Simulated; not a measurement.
One change: `C[N](C)[In]([Cl])[Cl]` becomes `C[N](C)[In]([OH])[Cl]`.

PBE0-D4/def2-TZVP geometries, multiplicity 1. Each molecule was computed in one conformer, which needn't be the lowest.

Elements past krypton have def2 core potentials.

```csv
property,`C[N](C)[In]([Cl])[Cl]`
size of the dipole moment (ωB97M-V/def2-TZVPP) / D,2.72
HOMO–LUMO gap (ωB97M-V/def2-TZVPP) / eV,8.90
HOMO energy (PBE/def2-TZVPP) / eV,-5.44
HOMO–LUMO gap (PBE0/def2-TZVPP) / eV,4.68
size of the dipole moment (B3LYP/def2-TZVPP) / D,2.86
HOMO energy (PBE0/def2-TZVPP) / eV,-6.67
```

Task: What does the change do to each property? (An estimate is asked.)

Result: the program gave:
| property | `C[N](C)[In]([OH])[Cl]` | shift |
| --- | --- | --- |
| size of the dipole moment (ωB97M-V/def2-TZVPP) / D | 1.38 | -1.34 |
| HOMO–LUMO gap (ωB97M-V/def2-TZVPP) / eV | 8.93 | 0.03 |
| HOMO energy (PBE/def2-TZVPP) / eV | -5.20 | 0.24 |
| HOMO–LUMO gap (PBE0/def2-TZVPP) / eV | 4.78 | 0.10 |
| size of the dipole moment (B3LYP/def2-TZVPP) / D | 1.49 | -1.37 |
| HOMO energy (PBE0/def2-TZVPP) / eV | -6.45 | 0.22 |

With PBE0 the HOMO rises by 0.22 eV and the LUMO rises by 0.32 eV, so the gap widens by about 0.10 eV. PBE moves the HOMO by 0.24 eV and ωB97M-V by 0.20 eV. Dipoles are sizes alone; their direction can turn.

B3LYP here is the variant with VWN-RPA as its local correlation; programs differ in this.

Positive LUMOs are unbound, so they and the gaps depend on the basis.

Wall times of runs on species here (12 to 13 atoms): PBE0-D4/def2-TZVPP single point (2 runs), 1.7 to 2.8 s each; wB97M-V/def2-TZVPP single point (2 runs), 3.5 to 3.7 s each; B97M-V/def2-TZVPP single point, 4.2 s; PBE0-D4/def2-TZVP relaxation (2 runs), 25 to 33 s each; PBE0-D4/def2-TZVP vibrational analysis, 2 min. They ran on one NVIDIA H100 GPU, with 2 threads of AMD EPYC 7R13. The hosts and some GPUs were shared with other jobs. The program was a development build.
